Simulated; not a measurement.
Values are calculated unless marked as measured or tabulated.
Kinetic energies: the exact non-interacting value of the Kohn-Sham orbitals and orbital-free approximations, as 100 (|E| - |E exact|)/|E exact|, negative where the magnitude is too small. Species: Lr3+ [Rn] 5f14; Fr [Rn] 7s1. Level of theory: non-relativistic Kohn-Sham, LDA (Slater exchange, Perdew-Wang correlation), spin-polarised, spherical densities, point nucleus (a radial shooting solver on a logarithmic mesh with Libxc functionals). Every spin shell is full or empty, so the densities are truly spherical. Functionals are evaluated on that one density, not self-consistently.

[
 {"functional": "exact (hartree)", "Lr3+": "33541.9", "Fr": "22463.6"},
 {"functional": "Thomas-Fermi", "Lr3+": "-4.24", "Fr": "-4.48"},
 {"functional": "von Weizsacker", "Lr3+": "-67.51", "Fr": "-65.61"},
 {"functional": "TF + vW", "Lr3+": "+28.24", "Fr": "+29.91"},
 {"functional": "TF + vW/9", "Lr3+": "-0.63", "Fr": "-0.66"},
 {"functional": "TF + vW/5", "Lr3+": "+2.25", "Fr": "+2.40"},
 {"functional": "LC94", "Lr3+": "+0.04", "Fr": "+0.04"},
 {"functional": "revAPBEK", "Lr3+": "+0.17", "Fr": "+0.19"},
 {"functional": "Perdew 92", "Lr3+": "-0.63", "Fr": "-0.65"},
 {"functional": "Thakkar", "Lr3+": "-0.84", "Fr": "-0.79"},
 {"functional": "Pearson", "Lr3+": "-0.76", "Fr": "-0.80"},
 {"functional": "LKT", "Lr3+": "+14.47", "Fr": "+15.41"},
 {"functional": "PG1", "Lr3+": "+11.25", "Fr": "+12.00"},
 {"functional": "DePristo-Kress", "Lr3+": "-0.20", "Fr": "-0.19"},
 {"functional": "Ernzerhof", "Lr3+": "-0.45", "Fr": "-0.46"}
]

Run times: of two timed runs behind this, the shorter took 0.29 s of wall time and the longer 0.32 s, on one thread (processor not recorded).
